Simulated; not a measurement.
Ideal-gas functions of CH₄BrClOSi (`C[Si](O)(Cl)Br`) at 298.15 K and 1 bar, from a frequency run at PBE0-D4/def2-TZVP.

Molar mass 175.48 g/mol, point group C1 (symmetry number 1), electronic degeneracy 1, moments of inertia 199.614, 400.878, 461.798 u Å². Harmonic wavenumbers (cm⁻¹, unscaled): 139, 145, 156, 211, 222, 263, 293, 408, 538, 742, 780, 806, 857, 958, 1283, 1440, 1442, 3061, 3151, 3159, 3916.

Use S(trans) = R[1.5 ln M + 2.5 ln T − 1.1517]; rotational temperatures θ = 24.2544 K / I; S(rot) = R[ln(√π/σ · √(T³/θAθBθC)) + 1.5]; for each mode x = 1.438777 ν̃/T, S = R[x/(eˣ − 1) − ln(1 − e⁻ˣ)] and H = RT x/(eˣ − 1); 1 cm⁻¹ = 0.0119627 kJ/mol; R = 8.31446 J/(mol·K).

Problem. By hand: the entropy, in J/(mol·K).

Solution. Translation 173.3. Rotation: θ = 0.1215, 0.0605, 0.0525 K, giving 121.0. Vibration, mode by mode: 11.79, 11.45, 10.87, 8.51, 8.13, 6.87, 6.09, 3.91, 2.38, 1.09, 0.94, 0.85, 0.69, 0.46, 0.12, 0.06, 0.06, 0.00, 0.00, 0.00, 0.00, in all 74.3. Electronic 0.0. Sum 368.6 J/(mol·K).

Problem. By hand: H − E and G − E in kJ/mol, counted from the electronic energy.

Solution. Zero-point energy ½ × 23970 × 0.0119627 = 143.4; thermal vibration 12.6; translation, rotation and pV give 4 RT = 9.9. H − E = 165.9 kJ/mol, and G − E = 165.9 − 298.15 × 368.6/1000 = 56.0 kJ/mol.

Vibration gives 20 % of the entropy, 23.2 J/(mol·K) of it from the modes under 150 cm⁻¹: soft modes count most, and the harmonic formula is weakest for them. The sum counts one conformer and one mirror image; others add a mixing term.

Wall-clock times of runs on this molecule (9 atoms): PBE0-D4/def2-TZVP relaxation, 62 s; PBE0-D4/def2-TZVP vibrational analysis, 5.1 min. They ran on 4 threads of Arm Neoverse N1. The hosts were shared, so the times are rough. The program was a development build.
